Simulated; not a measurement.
Consider the ligand exchange at a Cu–N bond: `[SiH3][N]([SiH3])[Cu]` + HBr → `[Cu][Br]` + `[SiH3]N[SiH3]`.

Program: an electronic-structure code. Geometries: PBE0-D4/def2-TZVP. ΔE: electronic, gas phase. CBS: MP2 limit from def2 TZ/QZ plus the TZ coupled-cluster correction, frozen cores. This one scheme is used for every species. DFT in def2-TZVPP. B3LYP here is the variant with VWN-RPA as its local correlation; programs differ in this. HSE06 is defined as in plane-wave codes. For Br outer-core shells are correlated without core-valence functions, which leaves a few kJ/mol of doubt a bond. Scalar relativity is left out up to krypton.

`[SiH3][N]([SiH3])[Cu]`:

```xyz
10

Si    0.862   -1.278   -0.030
N     0.168    0.208   -0.511
Si   -0.914    1.180    0.388
Cu    0.367    0.653   -2.278
H     2.248   -1.424   -0.567
H     0.924   -1.356    1.459
H     0.114   -2.482   -0.506
H    -0.683    2.631    0.122
H    -2.356    0.935    0.075
H    -0.731    0.933    1.848
```

HBr:

Cartesian coordinates in Å:
```
Br 0.259 -0.264 -0.606
H -0.259 0.264 0.606
```

`[Cu][Br]`:

```xyz
2

Cu   -0.315    0.915   -0.531
Br    0.315   -0.915    0.531
```

`[SiH3]N[SiH3]`:

Cartesian coordinates in Å:
```
Si 0.583 1.432 0.213
N 0.558 -0.288 0.079
Si -0.779 -1.332 -0.233
H -0.826 1.894 0.254
H 1.272 2.085 -0.935
H 1.291 1.859 1.450
H 1.460 -0.741 0.138
H -2.013 -0.514 -0.136
H -0.830 -2.443 0.756
H -0.716 -1.953 -1.586
```

| level | ΔE (kJ/mol) | difference from CCSD(T)/CBS |
| --- | --- | --- |
| LDA (SPW92) | -114.5 | 20.0 |
| B97M-V | -123.5 | 11.0 |
| HSE06-D4 | -136.4 | -1.9 |
| BHLYP-D4 | -150.3 | -15.8 |
| B2PLYP | -132.2 | 2.3 |
| PBE | -124.1 | 10.4 |
| revPBE | -127.3 | 7.2 |
| B3LYP | -140.5 | -6.0 |
| r2SCANh | -133.2 | 1.3 |
| r2SCAN0 | -142.7 | -8.2 |
| BHLYP | -159.0 | -24.5 |
| HF/def2-SVP | -177.0 | -42.5 |
| CCSD(T)/def2-SVP | -121.6 | 12.9 |
| HF/def2-TZVPP | -186.8 | -52.3 |
| CCSD/def2-TZVPP | -135.3 | -0.8 |
| MP2/CBS(def2) | -127.8 | 6.7 |
| CCSD(T)/CBS | -134.5 | 0 |

Largest T1 diagnostic among the species: 0.026, so the coupled-cluster value is less sure than usual.

The D4 term adds +9.3 kJ/mol with B3LYP and +5.0 kJ/mol with PBE0; it sums over pairs of atoms, weighted by their polarisabilities, and B3LYP, whose exchange is more repulsive, gets the larger term. Leaving LDA and LC-ωPBE aside and taking each functional with its dispersion term where it has one, the values, not all of them listed here, spread over 35.1 kJ/mol, from BHLYP-D4 to revPBE-D4. LDA lies +9.6 kJ/mol from PBE without D4. At CCSD(T), def2-SVP lies +12.9 kJ/mol from the extrapolated value and def2-TZVPP +8.8 kJ/mol.

Wall-clock times of runs on species here (2 to 10 atoms): revPBE-D4/def2-TZVPP single point (4 runs), 0.59 to 3.1 s each on 2 to 4 threads; PBE-D4/def2-TZVPP single point (4 runs), 0.55 to 3.6 s each on 2 to 4 threads; PBE0-D4/def2-TZVPP single point (4 runs), 0.5 to 4.3 s each on 2 to 4 threads; BHLYP-D4/def2-TZVPP single point (4 runs), 0.4 to 6 s each on 2 to 4 threads; CCSD(T)/def2-TZVPP single point (2 runs), 0.89 to 13 s each on 2 threads, plus one NVIDIA H100 GPU for one of the runs; PBE0-D4/def2-TZVP vibrational analysis (4 runs), 3.5 s to 2.8 min each on 2 to 4 threads. They ran on AMD EPYC 7R13 or Arm Neoverse V2 (where recorded). Some hosts and some GPUs were shared, so the times are rough. The program was a development build.
